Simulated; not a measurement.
The curium ion Cm31+, 65 electrons, occupied as [Kr] 4d10 4f14 5s2 5p3. All-electron calculation, Dirac Kohn-Sham, exchange-only PBE, spin-unpolarised, spherical densities, finite nucleus; open shells fill j = l - 1/2 first; Fermi nuclear charge, rms radius 5.8153 fm. Program: a radial shooting solver on a logarithmic mesh with Libxc functionals. Some entries of the table are withheld. Estimate them.

| orbital | occ. | eigenvalue (hartree) | <r^2> (bohr^2) |
|---|---|---|---|
| 1s1/2 | 2 | -4750.944 | (1) |
| 2s1/2 | 2 | (2) | 0.003388 |
| 2p1/2 | 2 | (3) | 0.002308 |
| 2p3/2 | 4 | (4) | 0.003466 |
| 3s1/2 | 2 | -261.9063 | 0.02190 |
| 3p1/2 | 2 | -248.2268 | 0.01955 |
| 3p3/2 | 4 | -207.5077 | 0.02558 |
| 3d3/2 | 4 | -185.8011 | (5) |
| 3d5/2 | 6 | -177.7250 | (6) |
| 4s1/2 | 2 | -91.50854 | (7) |
| 4p1/2 | 2 | -85.19854 | 0.09828 |
| 4p3/2 | 4 | -74.14967 | 0.1235 |
| 4d3/2 | 4 | (8) | 0.1202 |
| 4d5/2 | 6 | (9) | 0.1278 |
| 4f5/2 | 6 | -48.86722 | 0.1148 |
| 4f7/2 | 8 | -48.30317 | 0.1182 |
| 5s1/2 | 2 | -42.65375 | 0.3657 |
| 5p1/2 | 2 | -39.92771 | 0.3808 |
| 5p3/2 | 1 | -36.46193 | 0.4543 |

Answer. 
(1) 1s1/2 <r^2> (bohr^2): 0.0002319
(2) 2s1/2 eigenvalue (hartree): -929.0883
(3) 2p1/2 eigenvalue (hartree): -899.5830
(4) 2p3/2 eigenvalue (hartree): -725.3275
(5) 3d3/2 <r^2> (bohr^2): 0.01906
(6) 3d5/2 <r^2> (bohr^2): 0.02065
(7) 4s1/2 <r^2> (bohr^2): 0.09943
(8) 4d3/2 eigenvalue (hartree): -64.09833
(9) 4d5/2 eigenvalue (hartree): -62.06615

Time and hardware: the calculation behind this took 0.12 s on one thread (processor not recorded).
